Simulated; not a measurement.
All-electron atom: U III in [Hg] 5f4 6p5.75 7s0.25 (fractional occupations, a model configuration). All-electron calculation, Dirac Kohn-Sham, LDA (Slater exchange, Perdew-Wang correlation), spin-unpolarised, spherical densities, point nucleus; open shells fill j = l - 1/2 first. Program: a radial shooting solver on a logarithmic mesh with Libxc functionals.

Unscreened Slater integrals over Kohn-Sham orbitals (eV). Large and small components are both included. Empty in this configuration: 5f7/2.

F0(5f5/2,5f5/2): 16.533
F2(5f5/2,5f5/2): 7.9606
F4(5f5/2,5f5/2): 5.1024
F0(5f5/2,7s1/2): 8.5090
G3(5f5/2,7s1/2): 0.77478
F0(5f5/2,6p3/2): 14.046
F2(5f5/2,6p3/2): 6.4102
G2(5f5/2,6p3/2): 4.6487
G4(5f5/2,6p3/2): 3.3469
F0(5f5/2,6p1/2): 15.329
G2(5f5/2,6p1/2): 5.8460
F0(5f5/2,5f7/2): 16.267
F2(5f5/2,5f7/2): 7.8142
F4(5f5/2,5f7/2): 5.0026
G2(5f5/2,5f7/2): 7.8064
G4(5f5/2,5f7/2): 4.9987
G6(5f5/2,5f7/2): 3.6337
F0(7s1/2,7s1/2): 6.8918
F0(7s1/2,6p3/2): 8.2577
G1(7s1/2,6p3/2): 1.1000
F0(7s1/2,6p1/2): 8.4172
G1(7s1/2,6p1/2): 0.67270
F0(7s1/2,5f7/2): 8.4730
G3(7s1/2,5f7/2): 0.82865
F0(6p3/2,6p3/2): 12.855
F2(6p3/2,6p3/2): 7.0241
F0(6p3/2,6p1/2): 13.654
G2(6p3/2,6p1/2): 7.0360
F0(6p3/2,5f7/2): 13.894
F2(6p3/2,5f7/2): 6.4148
G2(6p3/2,5f7/2): 4.7601
G4(6p3/2,5f7/2): 3.4093
F0(6p1/2,6p1/2): 14.698
F0(6p1/2,5f7/2): 15.133
G4(6p1/2,5f7/2): 4.1644
F0(5f7/2,5f7/2): 16.013
F2(5f7/2,5f7/2): 7.6801
F4(5f7/2,5f7/2): 4.9124
F6(5f7/2,5f7/2): 3.5692

Cost: the calculation behind this took 0.31 s of wall time on one thread of Arm Neoverse N1. The host was shared with other jobs.
